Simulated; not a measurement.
Numerical settings for the lawrencium ion Lr47+, [Kr] 4d10 4f10. Calculated with a radial shooting solver on a logarithmic mesh with Libxc functionals: scalar-relativistic Kohn-Sham, PBE, spin-unpolarised, spherical densities, point nucleus. The defaults (mesh step 0.008 in ln r, mesh end at 40 bohr or more with all orbitals vanishing there, Anderson mixing 0.5 over 9 steps, residual threshold near 1e-9 with the energy settled to 1e-9 hartree or 1e-11 of itself, here a cap of 86 iterations) give E = -36202.407 hartree and 4f at -2464.7 eV in 14 iterations. Run on one thread of a shared host, so times are rough (Arm Neoverse V1): 0.14 s of CPU time, 0.14 s wall, 14 iterations on 2476 mesh points. Changes against that run (0 stands for a change within the tolerance of the run):

| setting | iterations | converged | E (mhartree) | e(4f) (meV) | CPU (s) |
|---|---|---|---|---|---|
| mesh step in ln r 0.02 | 14 | yes | +0.00189 | 0 | 0.06 |
| mesh step in ln r 0.03 | 14 | yes | +0.0198 | -0.00879 | 0.05 |
| mesh step in ln r 0.08 | 4 | no | diverged | - | 0.01 |
| mesh end (bohr) 400 | 14 | yes | 0 | 0 | 0.14 |
| mesh end (bohr) 3 | 14 | yes | 0 | 0 | 0.14 |
| residual threshold 0.1 | 10 | yes | 0 | +0.177 | 0.11 |
| residual threshold 0.01 | 10 | yes | 0 | +0.177 | 0.12 |
| mixing 1.5 | 14 | yes | 0 | 0 | 0.14 |
| linear mixing, mixing 1 | 24 | yes | 0 | 0 | 0.22 |
| linear mixing, mixing 0.8 | 15 | yes | 0 | 0 | 0.14 |
| mixing history 2 | 19 | yes | 0 | 0 | 0.17 |
| iteration cap 3 | 3 | no | +604 | -6.95e+03 | 0.04 |

No run marked as converged misses the energy by more than 1 mhartree. A mesh that ends early acts as a hard wall.
